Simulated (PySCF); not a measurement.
**Telling isomers of C7H7N3 apart by NMR**

[PySCF 2.14.0 with density-fitted response routines: geometry: GFN2-xTB; σ from GIAO-PBE0/pcSseg-1; no relativistic terms; one conformer; no solvent; averaged over atoms made equivalent by symmetry, fast rotation or ring inversion]

δ = σ(ref) − σ, references computed at the same level: TMS for ¹H and ¹³C. Where no couplings were computed, multiplicities follow the n + 1 count of equivalent neighbours, and m marks all less simple cases (inequivalent or close neighbours, rings, F or P nearby). Shifts are as computed. Against solution values, carbons near 30 ppm lie about +3 ppm off and those near 130 ppm about +5 ppm. Of 1211 compounds with measured shifts, 218 miss one by over three times the rms of a fit or turn the order of signals round; such compounds aren't used in these exercises. OH and NH positions are gas-phase values without hydrogen bonding to other molecules.

(1) Tabulate the signals of `Cc1ccc2n[nH]nc2c1`, `N#Cc1ccnn1C1CC1`, `Cc1ccc2cnnn2c1` and their relative energies.

(2) What is the quickest way to tell N#Cc1ccnn1C1CC1 from Cc1ccc2cnnn2c1?

(3) What is the quickest way to tell Cc1ccc2n[nH]nc2c1 from N#Cc1ccnn1C1CC1?

(4) What is the quickest way to tell Cc1ccc2n[nH]nc2c1 from Cc1ccc2cnnn2c1?

Results:

(1) 
```tsv
SMILES	carbon types	δC	δH	E rel. (kcal/mol)
Cc1ccc2n[nH]nc2c1	3×C 3×CH 1×CH3	149.0, 147.1, 141.9, 133.8, 124.8, 123.4, 25.3	11.70 (br s, 1H), 8.29 (d, 1H), 8.12 (s, 1H), 7.68 (d, 1H), 2.71 (s, 3H)	0.0
N#Cc1ccnn1C1CC1	2×C 3×CH 2×CH2	141.9, 121.2, 120.2, 116.6, 33.7, 11.8	7.58 (m, 1H), 6.85 (m, 1H), 3.99 (m, 1H), 1.54 (m, 2H), 1.09 (m, 2H)	29.2
Cc1ccc2cnnn2c1	2×C 4×CH 1×CH3	139.7, 131.3, 129.8, 128.9, 127.3, 123.4, 21.3	8.75 (s, 1H), 8.15 (m, 1H), 7.97 (d, 1H), 7.29 (d, 1H), 2.57 (s, 3H)	9.3
```

Energies are electronic energies at PBE0/pcSseg-1 on these geometries, without zero-point or thermal terms, each for the one conformer computed, which needn't be the lowest.

(2) Count the carbon signals: 6 against 7. The first has a three-membered-ring carbon (CH) at 33.7 ppm, the second a methyl carbon on an aromatic ring (CH3) at 21.3 ppm. Their most deshielded carbons lie at 141.9 and 139.7 ppm. In the proton spectra the most deshielded non-exchanging signals are 7.58 (m, 1H) and 8.75 (s, 1H).

(3) Count the carbon signals: 7 against 6. The first has a methyl carbon on an aromatic ring (CH3) at 25.3 ppm, the second a three-membered-ring carbon (CH) at 33.7 ppm. Their most deshielded carbons lie at 149.0 and 141.9 ppm. In the proton spectra the most deshielded non-exchanging signals are 8.29 (d, 1H) and 7.58 (m, 1H).

(4) Both give the same number of carbon signals, but DEPT or the intensities differ. The first has a ring-fusion aromatic carbon (C) at 149.0 ppm, the second a substituted aromatic carbon (C) at 129.8 ppm. Their most deshielded carbons lie at 149.0 and 139.7 ppm. In the proton spectra the most deshielded non-exchanging signals are 8.29 (d, 1H) and 8.75 (s, 1H).

Run times: 3 timed runs behind this (PBE0/pcSseg-1 NMR shielding; inputs of 17 atoms) took 1.7 to 2.2 min of wall time each, on one thread (processor not recorded).
